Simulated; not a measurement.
Species: Pa XVII. Configuration: [Xe] 4f14 5d7.

All-electron calculation, Dirac Kohn-Sham, LDA (Slater exchange, Perdew-Wang correlation), spin-unpolarised, spherical densities, point nucleus; open shells are shared between the two j in proportion to 2j + 1; speed of light set to 116.481 atomic units (0.85 times the physical value, a model run). Program: a radial shooting solver on a logarithmic mesh with Libxc functionals.

Energy parts (eV):
part                       energy
total                  -776809.76
kinetic                1084162.12
electron-nucleus      -2108878.12
Hartree                 260648.01
exchange-correlation    -12741.77

Orbitals (lengths in bohr, moments of r in powers of bohr; r(max) is where P^2 peaks; r(90%) holds 90 % of the orbital's charge):
\begin{tabular}{lrrrrrrr}
orbital & occ. & eigenvalue (eV) & r(max) & <r^2> & <r> & r(90%) & small-component weight \\ \hline
1s1/2 & 2 & -121759.2 & 0.006928 & 0.0002269 & 0.01252 & 0.0237 & 1.85e-01 \\
2s1/2 & 2 & -23751.07 & 0.04449 & 0.003297 & 0.05185 & 0.0834 & 4.45e-02 \\
2p1/2 & 2 & -22849.65 & 0.03009 & 0.002195 & 0.04103 & 0.0713 & 4.46e-02 \\
2p3/2 & 4 & -16911.04 & 0.04336 & 0.003832 & 0.05598 & 0.0913 & 3.46e-02 \\
3s1/2 & 2 & -6189.931 & 0.1286 & 0.02218 & 0.1384 & 0.206 & 1.51e-02 \\
3p1/2 & 2 & -5800.127 & 0.1183 & 0.01978 & 0.1294 & 0.198 & 1.50e-02 \\
3p3/2 & 4 & -4425.689 & 0.1448 & 0.02865 & 0.1568 & 0.236 & 1.21e-02 \\
3d3/2 & 4 & -3866.168 & 0.1108 & 0.02145 & 0.1350 & 0.211 & 1.19e-02 \\
3d5/2 & 6 & -3628.947 & 0.1173 & 0.02373 & 0.1425 & 0.220 & 1.13e-02 \\
4s1/2 & 2 & -1793.265 & 0.2897 & 0.1047 & 0.3039 & 0.437 & 5.52e-03 \\
4p1/2 & 2 & -1621.292 & 0.2854 & 0.1042 & 0.3019 & 0.440 & 5.37e-03 \\
4p3/2 & 4 & -1261.116 & 0.3370 & 0.1446 & 0.3565 & 0.516 & 4.22e-03 \\
4d3/2 & 4 & -1010.549 & 0.3248 & 0.1443 & 0.3536 & 0.525 & 3.93e-03 \\
4d5/2 & 6 & -954.4073 & 0.3387 & 0.1567 & 0.3689 & 0.546 & 3.69e-03 \\
4f5/2 & 6 & -632.0098 & 0.2885 & 0.1513 & 0.3592 & 0.558 & 3.22e-03 \\
4f7/2 & 8 & -618.0328 & 0.2945 & 0.1573 & 0.3666 & 0.569 & 3.13e-03 \\
5s1/2 & 2 & -617.0282 & 0.6028 & 0.4435 & 0.6300 & 0.888 & 1.83e-03 \\
5p1/2 & 2 & -549.4847 & 0.6192 & 0.4773 & 0.6523 & 0.926 & 1.70e-03 \\
5p3/2 & 4 & -459.5469 & 0.7216 & 0.6403 & 0.7566 & 1.07 & 1.35e-03 \\
5d3/2 & 2.8 & -366.7000 & 0.7722 & 0.7619 & 0.8227 & 1.18 & 1.13e-03 \\
5d5/2 & 4.2 & -354.2168 & 0.8009 & 0.8146 & 0.8511 & 1.22 & 1.07e-03 \\
\end{tabular}

The highest occupied level is 5d5/2 at -354.22 eV. The density falls to 0.001 e/bohr^3 at r = 1.95 bohr.

Run on one thread of a shared host, so times are rough (Arm Neoverse V2): 0.16 s of CPU time, 0.16 s wall, 15 iterations on 2476 mesh points.
